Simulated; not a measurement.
Reaction (ligand exchange at a Ti–O bond): `O[Si](O)(O)[O][Ti]([Cl])([Cl])[Cl]` + `CC(C)N` → `CC(C)[NH][Ti]([Cl])([Cl])[Cl]` + `O[Si](O)(O)O`

Isolated molecules relaxed with PBE0-D4/def2-TZVP; ΔE leaves out vibrations. CCSD(T)/CBS is the MP2 limit (def2-TZVPP, def2-QZVPP) plus CCSD(T) − MP2 in def2-TZVPP, frozen cores. This one scheme is used for every species. Functionals use def2-TZVPP. For Ti outer-core shells are correlated without core-valence functions, which leaves a few kJ/mol of doubt a bond. Scalar relativity is left out up to krypton. Each species was taken in one conformer, which may not be the lowest.

```csv
level,ΔE (kJ/mol)
BLYP-D4,61.0
BHLYP-D4,64.7
CAM-B3LYP,66.6
CCSD/def2-TZVPP,58.3
```

Problem. What does CCSD(T)/CBS give? (Best estimate.)

Solution. Computed: +48.0 kJ/mol. The listed levels differ from it by 13.0, 16.7, 18.6, 10.3 kJ/mol.

Largest T1 diagnostic among the species: 0.022, so the coupled-cluster value is less sure than usual.

In def2-TZVPP, CCSD(T) changes the Hartree–Fock value by −26.2 kJ/mol (the triples alone add −4.7 kJ/mol) and MP2 changes it by −35.8 kJ/mol. The D4 term adds −5.4 kJ/mol with B3LYP and −3.0 kJ/mol with PBE0; it sums over pairs of atoms, weighted by their polarisabilities, and B3LYP, whose exchange is more repulsive, gets the larger term.

B3LYP here is the variant with VWN-RPA as its local correlation; programs differ in this.

CCSD(T)/CBS has its own doubt, a few kJ/mol and more with outer-core shells, so smaller differences from it don't rank the levels.

Wall times of runs on species here (9 to 16 atoms): BLYP-D4/def2-TZVPP single point (4 runs), 1.8 to 12 s each on 2 to 5 threads, plus one NVIDIA H100 GPU for 2 of the runs; PBE0-D4/def2-TZVP vibrational analysis (4 runs), 1.7 to 4.6 min each on 2 to 5 threads, plus one NVIDIA H100 GPU for 2 of the runs. They ran on AMD EPYC 7R13 or Arm Neoverse V2 (where recorded). Some hosts and some GPUs were shared, and the program was a development build.
